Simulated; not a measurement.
Reaction (ligand exchange at a Zn–C bond): `[CH3][Zn][Br]` + NH₃ → `[NH2][Zn][Br]` + CH₄

Computed with an electronic-structure code on PBE0-D4/def2-TZVP structures; ΔE is electronic, products minus reactants. CCSD(T)/CBS adds triple-zeta CCSD(T) − MP2 to the extrapolated MP2 energy (def2 sets, frozen cores). This one scheme is used for every species. DFT in def2-TZVPP. For Br outer-core shells are correlated without core-valence functions, which leaves a few kJ/mol of doubt a bond. Scalar relativity is left out up to krypton. Each species was taken in one conformer, which may not be the lowest.

```
           level  ΔE (kcal/mol)
          PBE-D4           -4.5
        BHLYP-D4           -5.9
          B2PLYP           -5.9
        PBE-QIDH           -5.3
             PBE           -4.5
CCSD(T)/def2-SVP           -5.2
  MP2/def2-QZVPP           -6.0
    HF/CBS(def2)           -7.6
```

Problem. What does CCSD(T)/CBS give? (Estimate.)

Solution. Computed: -5.8 kcal/mol. The listed levels differ from it by 1.3, -0.1, -0.1, 0.5, 1.3, 0.6, -0.2, -1.8 kcal/mol.

Problem. What do rigid-rotor, harmonic-oscillator terms from PBE0-D4/def2-TZVP frequencies (298.15 K, 1 bar) make of the CCSD(T)/CBS value? (Best estimate.)

Solution. The calculation gave: ΔZPE = -0.3 kcal/mol, ΔH = -6.2 kcal/mol, ΔS = -1 J/(mol·K), ΔG = -6.1 kcal/mol.

Largest T1 diagnostic among the species: 0.012.

In def2-TZVPP, CCSD(T) changes the Hartree–Fock value by +1.5 kcal/mol (the triples alone add +0.1 kcal/mol) and MP2 by +1.3 kcal/mol. Leaving LDA and LC-ωPBE aside and taking each functional with its dispersion term where it has one, the values, not all of them listed here, spread over 1.5 kcal/mol, from CAM-B3LYP-D4 to PBE-D4.

Wall times of runs on species here (4 to 6 atoms): CCSD(T)/def2-SVP single point (2 runs), 0.2 to 0.51 s each on 2 threads; PBE-D4/def2-TZVPP single point (4 runs), 0.3 to 2.9 s each on 2 to 4 threads; B3LYP-D4/def2-TZVPP single point (4 runs), 0.4 to 5.5 s each on 2 to 4 threads; PBE0-D4/def2-TZVP vibrational analysis (4 runs), 1.7 to 88 s each on 2 to 4 threads. They ran on AMD EPYC 7R13 or Arm Neoverse V1 (where recorded). Some hosts were shared, so the times are rough. The program was a development build.
